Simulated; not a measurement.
Isomers of CH8OSi3, relaxed with PBE0-D4/def2-TZVP; electronic energies, one conformer each and not always the lowest. Functionals use def2-TZVPP; CBS adds triple-zeta CCSD(T) − MP2 to the MP2 limit of def2-TZVPP and def2-QZVPP.

Problem. Order them by energy at frozen-core CCSD(T)/CBS, lowest first. (An estimate is asked.)
A. `C[SiH]1[SiH2]O[SiH2]1`
B. `[SiH3][SiH]1C[SiH2]O1`
C. `[SiH3][SiH]1CO[SiH2]1`
D. `[SiH3][SiH]1OC[SiH2]1`
E. `C1O[SiH2][SiH2][SiH2]1`
F. `O=C[SiH]([SiH3])[SiH3]`

Solution. B (0.0 kJ/mol), A (4.4 kJ/mol), E (154.4 kJ/mol), C (217.8 kJ/mol), D (224.9 kJ/mol), F (308.7 kJ/mol).

Problem. How do MP2/CBS(def2), B2PLYP, r2SCAN-D4, HF/CBS(def2) place them (kJ/mol, against `[SiH3][SiH]1C[SiH2]O1`)? (Estimate.)

Solution. Computed: 
| isomer | MP2/CBS(def2) | B2PLYP | r2SCAN-D4 | HF/CBS(def2) |
| --- | --- | --- | --- | --- |
| `[SiH3][SiH]1CO[SiH2]1` | 231.5 | 215.1 | 212.0 | 229.0 |
| `[SiH3][SiH]1OC[SiH2]1` | 239.8 | 221.3 | 218.9 | 235.0 |
| `C[SiH]1[SiH2]O[SiH2]1` | 8.1 | 4.0 | -0.3 | 13.5 |
| `C1O[SiH2][SiH2][SiH2]1` | 168.3 | 154.4 | 147.0 | 167.3 |
| `O=C[SiH]([SiH3])[SiH3]` | 334.5 | 297.1 | 299.1 | 302.1 |

Wall times of runs on species here (13 atoms): PBE0-D4/def2-TZVPP single point (6 runs), 4.6 to 6.5 s each; CCSD(T)/def2-TZVPP single point (6 runs), 3.1 to 4.9 min each. They ran on 4 threads of various Arm Neoverse and Intel Xeon processors. The hosts were shared, and the program was a development build.
